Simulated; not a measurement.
`FB(Cl)OC(F)(F)F` + HBr → `FB(Cl)Br` + `OC(F)(F)F`  (ligand exchange at a B–O bond)

Isolated molecules relaxed with PBE0-D4/def2-TZVP; ΔE leaves out vibrations. CCSD(T)/CBS is the MP2 limit (def2-TZVPP, def2-QZVPP) plus CCSD(T) − MP2 in def2-TZVPP, frozen cores. DFT in def2-TZVPP. B3LYP here is the variant with VWN-RPA as its local correlation; programs differ in this. HSE06 is defined as in plane-wave codes. For Br outer-core shells are correlated without core-valence functions, which leaves a few kJ/mol of doubt a bond. Scalar relativity is left out up to krypton. One conformer a species, not always the lowest.

`FB(Cl)OC(F)(F)F`:

```xyz
8

F     1.726    0.562    0.519
B     1.232   -0.434   -0.177
Cl    2.280   -1.631   -0.871
O    -0.113   -0.565   -0.380
C    -1.038    0.301    0.107
F    -0.849    1.530   -0.362
F    -1.006    0.352    1.434
F    -2.232   -0.115   -0.271
```

HBr:

Cartesian coordinates in Å:
```
Br 0.642 0.236 -0.190
H -0.642 -0.236 0.190
```

`FB(Cl)Br`:

```xyz
4

F    -0.433    0.662    1.187
B    -0.004    0.068    0.102
Cl    1.654    0.261   -0.378
Br   -1.218   -0.990   -0.911
```

`OC(F)(F)F`:

Cartesian coordinates in Å:
```
O -0.471 -0.120 -0.977
C 0.260 0.074 0.130
F -0.257 1.025 0.920
F 1.476 0.441 -0.230
F 0.353 -1.033 0.879
H -1.361 -0.388 -0.723
```

(1) Is it downhill or uphill in electronic energy at CCSD(T)/CBS, and by how much? (An estimate is asked.)

(2) What do these levels give: LDA (SPW92), B3LYP-D4, r2SCANh-D4, HSE06-D4, ωB97M-V, PBE, r2SCANh, HSE06, LC-ωPBE, RPA@PBE/def2-TZVPP, HF/def2-SVP, CCSD/CBS(def2)? (An estimate is asked.)

Largest T1 diagnostic among the species: 0.012.

Answers

(1) The program gave: Uphill: ΔE = +35.1 kJ/mol.

(2) Computed: LDA (SPW92) 35.5, B3LYP-D4 39.3, r2SCANh-D4 35.9, HSE06-D4 31.1, ωB97M-V 38.3, PBE 25.8, r2SCANh 35.0, HSE06 29.8, LC-ωPBE 34.8, RPA@PBE/def2-TZVPP 39.3, HF/def2-SVP 54.6, CCSD/CBS(def2) 37.4 kJ/mol.

At CCSD(T), def2-SVP lies +15.2 kJ/mol from the extrapolated value and def2-TZVPP +3.6 kJ/mol. Leaving LDA and LC-ωPBE aside and taking each functional with its dispersion term where it has one, the values, not all of them listed here, spread over 17.6 kJ/mol, from PBE-D4 to CAM-B3LYP-D4. LDA lies +9.7 kJ/mol from PBE without D4.

Wall-clock times of runs on species here (2 to 8 atoms): PBE-D4/def2-TZVPP single point (4 runs), 0.55 to 3.6 s each on 2 threads; LC-wPBE/def2-TZVPP single point (2 runs), 0.55 to 4.2 s each on 2 threads; HSE06-D4/def2-TZVPP single point, 4.3 s on 2 threads; B97M-V/def2-TZVPP single point (4 runs), 1.4 to 11 s each on 2 threads; MP2/def2-QZVPP single point (3 runs), 2.5 to 14 s each on 2 threads, plus one NVIDIA H100 GPU for one of the runs; PBE0-D4/def2-TZVP vibrational analysis (4 runs), 3.5 s to 1.8 min each on 2 threads, plus one NVIDIA H100 GPU for one of the runs. The processor was AMD EPYC 7R13 (where recorded). Some hosts and some GPUs were shared with other jobs. The program was a development build.
